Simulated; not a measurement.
Gas-phase electronic energies from the program, PBE0-D4/def2-TZVP geometries. CCSD(T)/CBS adds triple-zeta CCSD(T) − MP2 to the extrapolated MP2 energy (def2 sets, frozen cores). This one scheme is used for every species. DFT in def2-TZVPP. One conformer a species, not always the lowest.

`O=C=C[SiH3]` + `OCF` → `FCO[SiH3]` + `C=C=O`  (ligand exchange at the Si–C bond)

Q: Is it downhill or uphill in electronic energy at CCSD(T)/CBS, and by how much? (Estimate.)

A: the program gave: Downhill: ΔE = -49.7 kJ/mol.

Q: What do these levels give: LDA (SPW92), PBE0-D4, ωB97X-V, PBE-QIDH, PBE, r2SCAN, r2SCAN0, LC-ωPBE, CCSD/def2-SVP, HF/def2-TZVPP, MP2/def2-TZVPP, HF/def2-QZVPP? (An estimate is asked.)

A: Computed: LDA (SPW92) -40.9, PBE0-D4 -41.2, ωB97X-V -51.2, PBE-QIDH -44.8, PBE -38.7, r2SCAN -47.1, r2SCAN0 -47.8, LC-ωPBE -46.4, CCSD/def2-SVP -47.2, HF/def2-TZVPP -63.7, MP2/def2-TZVPP -47.8, HF/def2-QZVPP -64.8 kJ/mol.

Largest T1 diagnostic among the species: 0.016.

In def2-TZVPP, CCSD(T) changes the Hartree–Fock value by +13.9 kJ/mol (the triples alone add +2.8 kJ/mol) and MP2 changes it by +15.8 kJ/mol. At CCSD(T), def2-SVP lies +4.8 kJ/mol from the extrapolated value and def2-TZVPP −0.1 kJ/mol. Leaving LDA and LC-ωPBE aside and taking each functional with its dispersion term where it has one, the values, not all of them listed here, spread over 19.1 kJ/mol, from BHLYP-D4 to revPBE-D4.

Wall times of runs on species here (5 to 9 atoms): revPBE-D4/def2-TZVPP single point (4 runs), 0.7 to 2.5 s each; BHLYP-D4/def2-TZVPP single point (4 runs), 0.85 to 3.4 s each; PBE0-D4/def2-TZVP relaxation (4 runs), 6 to 45 s each; PBE0-D4/def2-TZVP vibrational analysis (4 runs), 21 s to 2 min each. They ran on 2 threads of Arm Neoverse V1 (where recorded). Some hosts were shared, and the program was a development build.
